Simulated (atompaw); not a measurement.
## PBEsol PAW (atompaw) dataset for mendelevium (Md), scalar-relativistic all-electron reference.

Input for atompaw 4.2.0.5:

```
Md 101
GGA-PBESOL scalarrelativistic loggrid 2001 logderivrange -7 5 301
7 7 6 5 0 0
7 0 0.5
7 1 0
6 2 0
5 3 13
0 0 0
c
c
c
c
c
v
v
c
c
c
c
v
v
c
c
c
v
c
v
3
3.00 2.45 2.70 2.80
n
n
y
-0.3
n
y
-0.8
n
custom rrkj vanderbiltortho gaussian
4 0 troulliermartins
1.75
3.00
2.65
3.00
3.00
3.00
1.05
1.05
PWSCFOUT
UPFDX 0.0125d0 UPFXMIN -7.d0 UPFZMESH 101.d0
END
```

Command:

```bash
atompaw < Md.input > Md.log
```

Output (summary file):

```
Completed calculations for Md (AE)

 Exchange-correlation type: GGA, Perdew-Burke-Ernzerhof modified (PBEsol)

 Radial integration grid is logarithmic
 r0 =   6.9117477E-05 h =   6.9808652E-03   n =      2001 rmax =   8.0000000E+01

 Scalar relativistic calculation

 AEatom converged in  40 iterations
   nz     = 101.00
   delta  =       3.255625303782E-15

 All Electron Orbital energies:
  n  l      occupancy      energy
  1  0      2.0000000E+00 -1.0779127E+04
  2  0      2.0000000E+00 -2.0919556E+03
  3  0      2.0000000E+00 -5.4376898E+02
  4  0      2.0000000E+00 -1.4617269E+02
  5  0      2.0000000E+00 -3.4258452E+01
  6  0      2.0000000E+00 -5.3656551E+00
  7  0      5.0000000E-01 -9.3132921E-01
  2  1      6.0000000E+00 -1.6685819E+03
  3  1      6.0000000E+00 -4.2888139E+02
  4  1      6.0000000E+00 -1.0886342E+02
  5  1      6.0000000E+00 -2.2260093E+01
  6  1      6.0000000E+00 -2.6588127E+00
  7  1      0.0000000E+00 -5.4986288E-01
  3  2      1.0000000E+01 -3.4441961E+02
  4  2      1.0000000E+01 -7.6685878E+01
  5  2      1.0000000E+01 -1.1189259E+01
  6  2      0.0000000E+00 -6.9118132E-01
  4  3      1.4000000E+01 -4.4342630E+01
  5  3      1.3000000E+01 -1.1929430E+00

 Total energy
   Total                    :   -71290.61200607776118

 ---
 Completed calculations for Md (SC)

 Exchange-correlation type: GGA, Perdew-Burke-Ernzerhof modified (PBEsol)

 Radial integration grid is logarithmic
 r0 =   6.9117477E-05 h =   6.9808652E-03   n =      2001 rmax =   8.0000000E+01

 Scalar relativistic calculation

 SCatom converged in   2 iterations
   nz     = 101.00
   delta  =       6.070047890427E-17

 Valence Electron Orbital energies:
  n  l      occupancy      energy
   6  0      2.0000000E+00 -5.3656551E+00
   7  0      5.0000000E-01 -9.3132921E-01
   6  1      6.0000000E+00 -2.6588127E+00
   7  1      0.0000000E+00 -5.4986288E-01
   6  2      0.0000000E+00 -6.9118132E-01
   5  3      1.3000000E+01 -1.1929430E+00

 Total energy
   Total                    :   -71290.61200609596563
   Valence                  :    -1420.31435449307037

 PAW parameters:
       lmax =            3
         rc =    3.0071652686325350
        irc =         1531
   rc_shape =    2.4560334135479653
    rc_vloc =    2.7081949647389569
    rc_core =    2.8043942158435362
   Vloc: Norm-conserving Troullier-Martins with l= 4;e=   0.0000E+00
   Projector type: RRKJ pseudization + Vanderbilt ortho.
   Gaussian compensation charge shape with gausstol =   1.0000E-04

 Number of basis functions     8
 No.   n  nodes  l      Energy         Cp coeff         Occ
  1    6    5    0   -0.5365655E+01  0.1607860E+01  0.2000000E+01
  2    7    6    0   -0.9313292E+00  0.2650964E+01  0.5000000E+00
  3    6    4    1   -0.2658813E+01  0.1302583E+01  0.6000000E+01
  4    7    5    1   -0.5498629E+00  0.9740036E+01  0.0000000E+00
  5    6    3    2   -0.6911813E+00  0.3054906E+03  0.0000000E+00
  6  999    4    2   -0.3000000E+00  0.1854715E+02  0.0000000E+00
  7    5    1    3   -0.1192943E+01  0.2654840E+03  0.1300000E+02
  8  999    2    3   -0.8000000E+00  0.3327776E+03  0.0000000E+00

 Eigenvalues of overlap operator (in the basis of projectors):
    1        1.56487952E-01
    2        3.79051126E-01
    3        8.22380173E-01
    4        1.22024846E+00
    5        9.64958530E+00
    6        5.09079196E+02
    7        7.46958203E+02
    8        4.22044554E+03

 Orbital leakage outside PAW augmentation regions
   orb  is_core?  %out_of_sphere
   1 0    T           0.00
   2 0    T           0.00
   3 0    T           0.00
   4 0    T           0.00
   5 0    T           0.00
   6 0    F           0.08
   7 0    F          57.11
   2 1    T           0.00
   3 1    T           0.00
   4 1    T           0.00
   5 1    T           0.00
   6 1    F           1.68
   7 1    F          87.62
   3 2    T           0.00
   4 2    T          -0.00
   5 2    T           0.00
   6 2    F          36.12
   4 3    T           0.00
   5 3    F           0.77

 Summary of PAW energies
   Total valence energy     :  -1420.31368820602688
   Smooth energy            :    271.17299118798684
   One center               :  -1691.48667939401366
   Smooth kinetic           :    230.34692419462405
   Vloc energy              :     36.72960810372070
   Smooth exch-corr         :    -32.61233507299482
   One-center xc            :  -1073.64316825679452
```

The run took about 15 s on one core of a shared server CPU.
